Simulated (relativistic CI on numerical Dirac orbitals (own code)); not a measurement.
Calculated at this level of theory: Dirac-Coulomb-Breit CI, separate exchange-only KLI orbitals for each configuration, QED by a radiative potential, unscaled Slater integrals (own radial code, finite nucleus).

The strongest absorption lines from the ground level of an ion, among the configurations computed and to levels below about 5530 eV (vacuum wavelength in Å, gf): 2.2604 (1.1), 2.2639 (1), 2.2851 (1.2), 2.2894 (1.2), 2.2924 (1.4), 2.4683 (1.1), 10.144 (1.9), 10.557 (1.3).

Problem. Which ion is it?
A. Fl87+
B. Fl89+
C. Bh82+
D. Fl91+

Solution. B. Fl89+ has 25 electrons and the ground level 3s2 3p6 3d7 4F_9/2; the strongest line goes to 3s2 3p5 3d8 2F°_7/2. The pattern of lines fixes the number of electrons, and along that sequence the line energies rise steadily with the charge (about as its square where n changes within one kind of shell, about linearly where n is kept but much faster in heavy ions where fine structure, which grows about as Z⁴, sets the gap, and irregularly where shells cross), which fixes Z. Configurations outside the model, such as inner-shell arrays, can give stronger lines. At this charge energies of transitions that change n are usually good to better than 1 %, and those within a shell (Δn = 0) to a few per cent.

LS names give the leading component of a level, which can be under half, so a name can repeat, a term be missing and a line seem to break the LS rules.

Time and hardware: the calculation behind this took 1.2 s of wall time on one thread (processor not recorded).
